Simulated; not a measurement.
The numbers below are computed, except where a source is named.
All-electron atom: the rhenium ion Re+ in [Xe] 4f14 5d5 6s1.

Code: a radial shooting solver on a logarithmic mesh with Libxc functionals. Model: non-relativistic Kohn-Sham, r2SCAN, spin-polarised, spherical densities, point nucleus; open shells are filled with parallel spins first (spin-orbit coupling, left out, can overturn this in heavy ions); meta-GGA in the generalised Kohn-Sham scheme; relativity is left out, which matters for an element this heavy.

Energy parts (eV):
part                       energy
total                  -429627.75
kinetic                 429518.34
electron-nucleus      -1022577.92
Hartree                 171980.36
exchange-correlation     -8548.53

Orbitals (lengths in bohr, moments of r in powers of bohr; r(max) is where P^2 peaks):
orbital  occ.  eigenvalue (eV)       <r^4>   r(max)
1s down     1        -65650.57   7.498e-07  0.01340
1s up       1        -65650.57   7.498e-07  0.01340
2s up       1        -10856.47   0.0001220  0.07294
2s down     1        -10856.02   0.0001220  0.07294
2p up       3        -10407.66  0.00007676  0.05666
2p down     3        -10407.34  0.00007675  0.05665
3s up       1        -2505.695    0.004222   0.2000
3s down     1        -2505.651    0.004221   0.2000
3p up       3        -2297.218    0.003768   0.1885
3p down     3        -2297.146    0.003767   0.1885
3d up       5        -1909.396    0.002558   0.1489
3d down     5        -1909.158    0.002558   0.1489
4s up       1        -519.6932     0.09783   0.4493
4s down     1        -519.4495     0.09778   0.4494
4p up       3        -431.2170      0.1079   0.4501
4p down     3        -430.9433      0.1077   0.4502
4d up       5        -270.1647      0.1367   0.4462
4d down     5        -269.8008      0.1360   0.4463
5s up       1         -80.0058       3.212    1.031
5s down     1         -76.7474       3.048    1.024
4f up       7         -59.7570      0.3512   0.4122
4f down     7         -59.1447      0.3292   0.4120
5p up       3         -54.0675       5.030    1.107
5p down     3         -50.2914       4.652    1.096
5d up       5         -15.6360       25.77    1.398
6s up       1         -12.0116       164.0    2.688
5d down     0         -10.4923       28.61    1.357

The highest occupied level is 6s up at -12.012 eV. Virial ratio -V/T = 2.00025. Summed over all electrons, <r^2> = 54.18 bohr^2, which gives a Langevin (diamagnetic) susceptibility term of -42.9 x 10^-6 cm^3/mol. The density falls to 0.001 e/bohr^3 at r = 4.25 bohr. Spin moment in Bohr magnetons: 6. The electron density at the nucleus is 3.021e+05 e/bohr^3. The spin density at the nucleus is 12.72 e/bohr^3 (1s 0.10, 2s -0.45, 3s -0.16, 4s 0.91, 5s -4.50, 6s 16.83).

Time and hardware: the run behind this took 0.2 s of wall time on one thread (processor not recorded).
